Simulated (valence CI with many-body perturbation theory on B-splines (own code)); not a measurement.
**Forbidden lines of Rn⁷³⁺**

Level of theory: configuration interaction combined with many-body perturbation theory (CI+MBPT): three valence electrons over a frozen Dirac-Fock core [Ne], a basis of 11 s, 11 p, 9 d, 7 f, 5 g, 2 h, 1 i functions for each j, with the one-electron correlation potential Σ1 (screened to all orders), the two-electron term Σ2, the three-electron term Σ3, Breit, model QED; selected single and double excitations, second order for the rest (own B-spline code, finite nucleus).

The last digits are not significant, and no measured levels were compared; by estimate large intervals hold to a few tenths of a per cent, small ones and those within an open d or f shell to about a per cent.

Lines 1 to 7 of 7 in falling wavelength, among levels below 183.66 Ry, chosen from the decays that carry over 1 % of a level's rate. Wavelengths and rates use the calculated energies. Electric multipoles are in the length gauge, E1 and E2 with the static RPA response of the core. S is in atomic units (e²a₀⁴ for E2 and M2, e²a₀⁶ for E3), for M1 in squared Bohr magnetons. Weak lines are less certain than strong ones. Lines between different terms over intervals too small for the method are left out, as are lines whose strength nearly cancels.

Levels are named by their leading jj configuration (3d3/2^4 stands for four electrons in 3d with j = 3/2), which in mixed levels can hold well under half, so a name can repeat and another be missing. Letters in brackets count levels of one name in rising energy.

| λ vac (Å) | Upper | Lower | Type | A (s⁻¹) | S (a.u.) |
| --- | --- | --- | --- | --- | --- |
| 17.47 | (3s 3p3/2 3d5/2) J=9/2 | (3s 3p1/2 3d5/2) J=7/2 | M1 | 1.85e+09 | 3.66e+00 |
| 17.47 | (3s 3p3/2 3d5/2) J=9/2 | (3s 3p1/2 3d5/2) J=7/2 | E2 | 3.19e+07 | 4.64e-04 |
| 17.34 | (3s 3p1/2 3p3/2) J=3/2 [a] | (3s 3p1/2^2) J=1/2 | M1 | 1.97e+09 | 1.53e+00 |
| 17.02 | (3s 3p3/2 3d5/2) J=9/2 | (3s 3p1/2 3d5/2) J=5/2 [a] | E2 | 6.10e+07 | 7.78e-04 |
| 16.46 | (3s^2 3p3/2) J=3/2 | (3s^2 3p1/2) J=1/2 | M1 | 1.90e+09 | 1.26e+00 |
| 16.46 | (3s^2 3p3/2) J=3/2 | (3s^2 3p1/2) J=1/2 | E2 | 1.11e+08 | 4.80e-04 |
| 10.27 | (3s 3p1/2 3d3/2) J=5/2 | (3s^2 3p1/2) J=1/2 | E2 | 6.30e+08 | 3.85e-04 |

The calculation behind this took 94 s on one thread of Arm Neoverse V1. The host was shared with other jobs, which can slow a run.
